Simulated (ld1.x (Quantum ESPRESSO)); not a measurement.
Fr (Z = 87), PAW: configuration errors across variants

* Element: francium
* Generator: ld1.x (Quantum ESPRESSO) 7.5
* Type: PAW
* Functional: PBEsol
* Relativity: fully relativistic
* Frozen core: [Xe] 4f14 5d10
* Valence charge: 9
* Reference configuration: 6s2 6p6 6d0 7s0 7p0 (charge +1)
* Partial waves: 6s (bound): rcut 2.60, rcutus 3.25 bohr; 7s (bound, empty): rcut 2.60, rcutus 3.25 bohr; 6p (bound): rcut 3.30, rcutus 3.90 bohr; 7p (bound, empty): rcut 3.30, rcutus 3.90 bohr; 6d (bound, empty): rcut 3.60, rcutus 4.30 bohr; 6d channel at 3.8 Ry: rcut 3.60, rcutus 4.30 bohr
* Local potential: all-electron potential smoothed inside 2.70 bohr (lloc = -2)
* Core correction: Bessel-smoothed model core inside 3.25 bohr
* Augmentation charge: BESSEL, radius 2.55 bohr

Open shells are filled in proportion to 2j + 1 (rel_dist='average').

All-electron excitation energies from the reference (eV): (1) 6s2 6p6 6d0 7s1 7p0 -3.971; (2) 6s2 6p6 6d0 7s0.5 7p0 -2.449; (3) 6s2 6p6 6d1 7s0 7p0 -2.052.

Errors AE − PS in meV (a dash: test not solved or not reliable):

```tsv
change	(1)	(2)	(3)	bound ghosts
base	+10	+3.3	-0.5	not determined
core correction a·sin(br)/r model core, default radius (ld1.x builds one for every PAW set, though the input has nlcc=.false.)	+10	+3.2	-0.4	not determined
core correction Bessel-smoothed model core inside 2.06 bohr	+16	+5.2	-0.4	not determined
core correction Bessel-smoothed model core inside 2.52 bohr	+13	+4.0	-0.5	not determined
core correction Bessel-smoothed model core inside 2.80 bohr	+11	+3.6	-0.5	not determined
core correction Bessel-smoothed model core inside 3.46 bohr	+10	+3.2	-0.5	not determined
core correction Bessel-smoothed model core inside 3.84 bohr	+10	+3.2	-0.5	not determined
```

Task: Give the same row for: core correction Bessel-smoothed model core inside 1.50 bohr.

Result: +19, +6.2, -0.3; bound ghosts: not determined.

Timing: 8 timed runs behind this took 3.4 to 6.2 s of wall time each (median 5.4 s), on one thread (processor not recorded).
